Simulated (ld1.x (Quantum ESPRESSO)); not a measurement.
Pseudopotential generation for Te (Z = 52): RRKJ, LDA (PZ), scalar-relativistic.

The input file (ld1.x (Quantum ESPRESSO) 7.5):

```
&input
   title='Te', zed=52., rel=1, dft='PZ', iswitch=3,
   config='[Kr] 4d10 5s2 5p4 5d-2',
   nld=3, rlderiv=2.35, eminld=-3.0, emaxld=5.0, deld=0.02
 /
 &inputp
   pseudotype=2, tm=.false., lloc=-1, rcloc=2.05,
   nlcc=.true., new_core_ps=.true., rcore=0.70,
   file_pseudopw='Te.UPF', file_wfcaegen='ae.wfc', file_wfcncgen='nc.wfc', file_beta='beta', file_chi='chi'
 /
3
5S  1  0   2.00   0.00  1.40  1.40  0.0
5P  2  1   4.00   0.00  2.05  2.05  0.0
5D  3  2  -2.00   0.05  2.15  2.15  0.0
 &test
   configts(1)='5s2 5p4'
 /
```

Command:

```bash
ld1.x < Te.in > Te.out
```

Output (shortened: banner, matrices, multipoles, cross overlaps and the repeated all-electron block are left out):

```
[... start of the log left out ...]
     s(2P/2P) =  1.000000  <r> =   0.1048  <r2> =    0.0134  r(max) =   0.0810
     s(3S/3S) =  1.000000  <r> =   0.3226  <r2> =    0.1190  r(max) =   0.2934
     s(3P/3P) =  1.000000  <r> =   0.3206  <r2> =    0.1192  r(max) =   0.2861
     s(4S/4S) =  1.000000  <r> =   0.7646  <r2> =    0.6613  r(max) =   0.7038
     s(4P/4P) =  1.000000  <r> =   0.8213  <r2> =    0.7699  r(max) =   0.7399
     s(3D/3D) =  1.000000  <r> =   0.2970  <r2> =    0.1045  r(max) =   0.2372
     s(4D/4D) =  1.000000  <r> =   0.9732  <r2> =    1.1147  r(max) =   0.8076
     s(5S/5S) =  1.000000  <r> =   2.0763  <r2> =    4.9022  r(max) =   1.7749
     s(5P/5P) =  1.000000  <r> =   2.6629  <r2> =    8.2318  r(max) =   2.1679

     ------------------------ End of All-electron run ------------------------

     --------------------- Generating NC pseudopotential ---------------------

      Generating local potential from pseudized AE potential:
      Matching radius rcloc =   2.0500

      Local pseudo, rcloc= 2.062 Estimated cut-off energy=     5.87 Ry

      Computing core charge for nlcc:

       r > 0.70 : true rho core
      Core charge pseudized with two Bessel functions
      Integrated core pseudo-charge :  20.84
     Message from routine compute phi:
     negative determinant

      ld=   1.014193 f2ae -2.533788 faenor  0.154411
           0        1246        1245   99.360662061076837

 %%%%%%%%%%%%%%%%%%%%%%%%%%%%%%%%%%%%%%%%%%%%%%%%%%%%%%%%%%%%%%%%%%%%%%%%%%%%%%
     Error in routine compute_chi (1):
     n is too large
 %%%%%%%%%%%%%%%%%%%%%%%%%%%%%%%%%%%%%%%%%%%%%%%%%%%%%%%%%%%%%%%%%%%%%%%%%%%%%%

     stopping ...
```

The run stopped because the Bessel-function wave could not be built (negative determinant in compute_phi), and the routine for χ then failed on it.

The run took about 0.13 s on one core of a shared server CPU.
